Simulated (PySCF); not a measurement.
# Unknowns

- geometry: GFN2-xTB
- σ from GIAO-PBE0/pcSseg-1
- code: PySCF
- in vacuum, no relativistic terms, one computed conformer, rapidly exchanging positions averaged

Scale: $^{1}$H (31.72 ppm) and $^{13}$C (186.93 ppm) against TMS (reference shieldings calculated alike). Splittings of carbon signals by F and P are missing where no couplings were computed. Where no couplings were computed, multiplicities follow the n + 1 count of equivalent neighbours, and m marks all less simple cases (inequivalent or close neighbours, rings, F or P nearby). Shifts are as computed. Against solution values, carbons near 30 ppm lie about +3 ppm off and those near 130 ppm about +5 ppm. Of 1211 compounds with measured shifts, 218 miss one by over three times the rms of a fit or turn the order of signals round; such compounds aren't used in these exercises. OH and NH positions are gas-phase values without hydrogen bonding to other molecules.

**Question.** C₅H₁₄OSi₃. $^{1}$H NMR (400 MHz, computed): δ 4.73 (m, 2H), 4.70 (m, 2H), 3.93 (t, 3H), 3.89 (t, 2H), 2.58 (t, 2H), 2.31 (q, 2H), 1.06 (br s, 1H). $^{13}$C{$^{1}$H} NMR (computed): δ 175.4 (C), 168.1 (C), 63.5 (CH2), 41.1 (CH2), 19.8 (CH2). What is it?

**Answer.** SMILES OCCC1=C(C[SiH3])[SiH2][SiH2]1. The formula gives 2 degrees of unsaturation (1 ring in the answer). 5 carbon signals for 5 carbons: no two carbons are equivalent. Carbon types of the structure: 2 × C, 3 × CH2, leaving 8 H on heteroatoms. δC 175.4, 168.1: fully substituted alkene carbon. δC 63.5: sp3 CH2 bonded to O; deshielded by the electronegative neighbour. δC 41.1: allylic sp3 CH2; aliphatic region, no heteroatom directly attached. δH 3.89: hydrogen on an sp3 CH2 bonded to O; its carbon carries O, hence the downfield position.

The shifts were computed for this structure.

**Question.** C₈H₁₁FN₂. $^{1}$H NMR (400 MHz, computed): δ 5.16 (m, 1H), 4.21 (q, 2H), 1.59 (m, 1H), 1.36 (t, 3H), 1.12 (m, 2H), 0.70 (m, 2H). $^{13}$C{$^{1}$H} NMR (computed): δ 172.2, 150.5, 88.5, 47.3, 18.6, 14.5, 10.0. What is it?

**Answer.** SMILES N1=C(F)C=C(C2CC2)N1CC. The formula gives 4 degrees of unsaturation (2 rings in the answer). 7 carbon signals for 8 carbons: some carbons are equivalent by symmetry or fast rotation. Carbon types of the structure: 2 × C, 2 × CH, 3 × CH2, 1 × CH3, which accounts for all hydrogens. δC 172.2: aromatic carbon bearing fluorine; the electronegative substituent deshields the carbon that carries it. δC 150.5: substituted aromatic carbon next to a ring nitrogen. δC 88.5: aromatic CH. δC 14.5, 10.0: three-membered-ring carbon; carbons of three-membered rings are unusually shielded.

This is the structure that produced the data.

Of two timed runs behind this (PBE0/pcSseg-1 NMR shielding; inputs of 22 to 23 atoms), the shorter took 66 s of wall time and the longer 1.8 min, on one thread of Arm Neoverse N1 or Intel Xeon Platinum 8488C. The hosts were shared, so the times are rough.
